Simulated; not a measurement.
All-electron atom: the nobelium ion No4+ in [Xe] 4f14 5d10 5f12 6s1 6p6 7s1 (not the ground configuration).

All-electron calculation, Dirac Kohn-Sham, OLYP, spin-unpolarised, spherical densities, finite nucleus; open shells fill j = l - 1/2 first; Fermi nuclear charge, rms radius 5.9 fm (estimated from 0.836 A^(1/3) + 0.57 fm). Program: a radial shooting solver on a logarithmic mesh with Libxc functionals.

Energy parts (hartree):
part                       energy
total                 -36764.7464
kinetic                48012.6095
electron-nucleus      -97506.2076
Hartree                13321.3760
exchange-correlation    -592.5243

Orbitals (lengths in bohr, moments of r in powers of bohr; <r^-3> diverges for s and p1/2):
orbital  occ.  eigenvalue (hartree)      <r^2>  <r^-3>
1s1/2       2             -5494.438  0.0001930       -
2s1/2       2             -1070.947   0.002789       -
2p1/2       2             -1038.402   0.001866       -
2p3/2       4             -800.1165   0.003019   51760
3s1/2       2             -280.4381    0.01816       -
3p1/2       2             -265.1105    0.01609       -
3p3/2       4             -208.7300    0.02209   13450
3d3/2       4             -184.6630    0.01634    2421
3d5/2       6             -173.9927    0.01791    1740
4s1/2       2             -76.98646    0.08248       -
4p1/2       2             -69.77217    0.08103       -
4p3/2       4             -54.31603     0.1063    3759
4d3/2       4             -42.95702     0.1029   649.7
4d5/2       6             -40.24281     0.1105   452.5
4f5/2       6             -25.25990    0.09877   118.6
4f7/2       8             -24.49596     0.1022   109.3
5s1/2       2             -19.39259     0.3332       -
5p1/2       2             -16.36105     0.3529       -
5p3/2       4             -12.27392     0.4632   987.2
5d3/2       4              -7.83533     0.5513   147.9
5d5/2       6              -7.23098     0.5951   100.9
6s1/2       1              -4.26874      1.525       -
6p1/2       2              -3.30604      1.816       -
6p3/2       4              -2.57480      2.490   169.3
5f5/2       6              -2.27485      1.058   15.95
5f7/2       6              -2.17666      1.113   14.35
6d3/2       0              -1.46145      4.229   16.62
6d5/2       0              -1.39455      4.601   11.17
7s1/2       1              -1.35582      7.589       -
7p1/2       0              -1.10868      9.802       -
7p3/2       0              -0.97612      12.59   32.34
6f5/2       0              -0.64569      15.50  0.7210
6f7/2       0              -0.64124      15.81  0.6836

The highest occupied level is 7s1/2 at -36.894 eV. The configuration is held as typed, so some empty levels lie below it. Summed over all electrons, <r^2> = 48.32 bohr^2, which gives a Langevin (diamagnetic) susceptibility term of -38.3 x 10^-6 cm^3/mol. The density falls to 0.001 e/bohr^3 at r = 3.73 bohr.

The calculation behind this needed 0.29 s (wall time) on one thread (processor not recorded).
